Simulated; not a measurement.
Values are calculated unless marked as measured or tabulated.
The seaborgium ion Sg92+, configuration [Ne] 3s2 3p2 (the NIST ground configuration).

Code: a radial shooting solver on a logarithmic mesh with Libxc functionals. Model: Dirac Kohn-Sham, PBE, spin-unpolarised, spherical densities, finite nucleus; open shells fill j = l - 1/2 first; Fermi nuclear charge, rms radius 5.97 fm (estimated from 0.836 A^(1/3) + 0.57 fm).

Energy parts (hartree):
part                       energy
total                 -28124.4588
kinetic                41540.1263
electron-nucleus      -71275.0898
Hartree                 1883.2109
exchange-correlation    -272.7061

Orbitals (lengths in bohr, moments of r in powers of bohr; <r^-3> diverges for s and p1/2; r(max) is where P^2 peaks):
1s1/2: occ. 2; eigenvalue (hartree) -6429.442; <r^2> 0.0001703; r(max) 0.006080; <r^4> 8.804e-08; small-component weight 1.79e-01
2s1/2: occ. 2; eigenvalue (hartree) -1547.466; <r^2> 0.002399; r(max) 0.03827; <r^4> 0.00001052; small-component weight 4.42e-02
2p1/2: occ. 2; eigenvalue (hartree) -1517.993; <r^2> 0.001578; r(max) 0.02581; <r^4> 5.624e-06; small-component weight 4.45e-02
2p3/2: occ. 4; eigenvalue (hartree) -1218.894; <r^2> 0.002675; <r^-3> 61560; r(max) 0.03661; <r^4> 0.00001396; small-component weight 3.53e-02
3s1/2: occ. 2; eigenvalue (hartree) -619.1418; <r^2> 0.01419; r(max) 0.1058; <r^4> 0.0003027; small-component weight 1.74e-02
3p1/2: occ. 2; eigenvalue (hartree) -608.2417; <r^2> 0.01231; r(max) 0.09626; <r^4> 0.0002397; small-component weight 1.73e-02
3p3/2: occ. 0; eigenvalue (hartree) -525.6932; <r^2> 0.01685; <r^-3> 19270; r(max) 0.1151; <r^4> 0.0004336; small-component weight 1.48e-02

The highest occupied level is 3p1/2 at -16551.1 eV. The density falls to 0.001 e/bohr^3 at r = 0.36 bohr. For comparison, the ionisation energy in NIST's Atomic Spectra Database is 16600 eV (theoretical). In exact Kohn-Sham theory the highest level is minus the ionisation energy, but local and semilocal functionals leave it too shallow, through self-interaction and a potential that decays too fast; potentials with the right tail come closer. Summed over all electrons, <r^2> = 0.07199 bohr^2, which gives a Langevin (diamagnetic) susceptibility term of -0.057 x 10^-6 cm^3/mol. The electron density at the nucleus is 2.038e+07 e/bohr^3.

Beside tabulated values, note that spin-unpolarised runs miss the spin-polarisation part of the exchange energy of open shells.

The run behind this took 0.05 s of wall time on one thread (processor not recorded).
